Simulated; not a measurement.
Which is lower?

The two ends of one reaction step of CH9BN2, singlet (PBE0-D4/def2-TZVP).

A:

B1  (0.058, 0.669, 0.634)
N2  (0.622, -0.639, 0.211)
C3  (-0.238, -1.789, 0.063)
H4  (0.795, 1.321, 1.350)
H5  (-1.101, 0.652, 1.015)
H6  (0.892, 1.665, -1.175)
N7  (-0.033, 1.610, -0.761)
H8  (1.490, -0.885, 0.659)
H9  (-0.641, -2.175, 1.013)
H10  (-1.101, -1.535, -0.560)
H11  (0.281, -2.614, -0.437)
H12  (-0.374, 2.548, -0.573)
H13  (-0.648, 1.170, -1.438)
(Å)

B:

```xyz
13
angstrom
B 0.0197 0.9428 0.5985
N 0.7447 -0.5227 0.2456
C -0.1867 -1.5296 -0.2724
H 0.9415 1.5769 1.0847
H -0.8311 0.6289 1.4144
H 1.4565 -0.3225 -0.4513
N -0.4980 1.4766 -0.6969
H 1.2194 -0.8597 1.0774
H -0.9232 -1.7467 0.5004
H -0.6954 -1.0916 -1.1303
H 0.3238 -2.4484 -0.5679
H -0.0732 2.3291 -1.0245
H -1.4980 1.5668 -0.7778
```

Program: an electronic-structure code. Basis: def2-TZVPP. Cores are frozen in the correlated methods. B3LYP uses VWN-RPA correlation.

Task: Which structure is lower at CCSD(T), and by how much? (Judge from chemistry; the value comes from the calculation.)

Result: By the calculation: B, by 4.53 kcal/mol (electronic energy, against the other). By their contacts, A is CH₉BN₂ ([CH3][NH][BH2][NH3]) and B is CH₉BN₂ ([CH3][NH2][BH2][NH2]).

All methods give the same order:

| method | E(B) − E(A) (kcal/mol) |
| --- | --- |
| SPW92 | -4.29 |
| PBE-D4 | -3.64 |
| BLYP-D4 | -3.70 |
| r2SCAN-D4 | -4.08 |
| B97M-V | -3.72 |
| PBE0-D4 | -3.91 |
| B3LYP-D4 | -3.91 |
| r2SCAN0-D4 | -4.19 |
| BHLYP-D4 | -4.15 |
| CAM-B3LYP-D4 | -4.22 |
| wB97X-V | -4.29 |
| wB97M-V | -4.26 |
| B2PLYP | -4.01 |
| PBE-QIDH | -4.25 |
| RPA on PBE | -4.48 |
| HF | -3.79 |
| MP2 | -4.58 |
| CCSD | -4.49 |
| CCSD(T) | -4.53 |

The T1 diagnostic stays at or below 0.010.

Labels in which every atom is bracketed show which atoms are joined, not bond orders.

For scale, one of the runs: CCSD(T)/def2-TZVPP, 250 basis functions (an equivalent command: `dft run in.yaml --threads 4`). Time: 110 s of wall clock on 4 CPU threads; the host was shared. Peak host memory: 5.6 GiB.
